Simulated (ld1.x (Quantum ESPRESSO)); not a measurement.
# Logarithmic derivatives: niobium (Nb), TM semilocal

niobium (Nb), norm-conserving Troullier–Martins (semilocal form), made with ld1.x (Quantum ESPRESSO) 7.5 (LDA (PZ), scalar-relativistic). Core [Ar] 3d10 4s2, reference 4p6 4d4 5s0.75 5p0.25. Waves: 5s (bound): rc 2.20 bohr; 4p (bound): rc 1.95 bohr; 4d (bound): rc 1.45 bohr. Local part: the d channel. Core correction: a·sin(br)/r model core inside 1.15 bohr.

Occupied shells without a wave of their own: 5p. They enter only through the test configuration that unscreens the potential, and ld1.x also counts them in the model core charge.

The phase is arctan(r·u′/u) with u = r·R(r), unwrapped; energies in Ry, scanned from -5 to 5 Ry. A pole is an energy at which the radial function vanishes at the test radius. The pseudo phase is shifted by a multiple of π to meet the all-electron one at the reference energy, and phase errors are pseudo minus all-electron; the curves can meet again beyond the range given. Levels narrower than the energy grid can be missing from the lists of poles.

**Question.** For each channel, where are the poles, and over which energies does the pseudopotential scatter like the atom?

**Answer.**

```json
{"channel": "s", "radius (bohr)": "2.41", "reference energy (Ry)": "-0.33", "poles, all-electron": "-4.21, 4.19", "poles, pseudo": "0.99", "unbroken range about the reference energy with phases within 0.05 rad": "-3.2 to 0.1", "phase error 1 Ry above the reference energy (rad)": "-0.587"}
{"channel": "p", "radius (bohr)": "2.41", "reference energy (Ry)": "-2.57", "poles, all-electron": "-2.32", "poles, pseudo": "-2.32, 4.84", "unbroken range about the reference energy with phases within 0.05 rad": "below 0.4", "phase error 1 Ry above the reference energy (rad)": "-0.003"}
{"channel": "d", "radius (bohr)": "2.41", "reference energy (Ry)": "-0.26", "poles, all-electron": "0.65", "poles, pseudo": "0.65", "unbroken range about the reference energy with phases within 0.05 rad": "below 3.5", "phase error 1 Ry above the reference energy (rad)": "-0.000"}
```

ld1.x takes every shell without a wave as core, so the model core holds the 5p electrons as well and exchange and correlation see them twice. This cancels in the reference configuration, but the file is broken for other ones, and its errors say nothing about a proper core correction.

Phases in the d channel:

```csv
E (Ry),all-electron,pseudo
-5.00,1.379,1.379
-4.48,1.367,1.367
-3.96,1.353,1.353
-3.44,1.334,1.334
-2.92,1.309,1.309
-2.40,1.274,1.274
-1.88,1.218,1.218
-1.36,1.112,1.112
-0.84,0.808,0.807
-0.32,-0.571,-0.571
0.20,-1.389,-1.390
0.72,-1.590,-1.590
1.24,-1.694,-1.694
1.76,-1.779,-1.781
2.28,-1.880,-1.884
2.80,-2.040,-2.049
3.32,-2.388,-2.418
3.84,-3.247,-3.317
4.36,-4.040,-4.077
4.88,-4.347,-4.365
```

The run behind this took 1.6 s of wall time on one thread (processor not recorded).
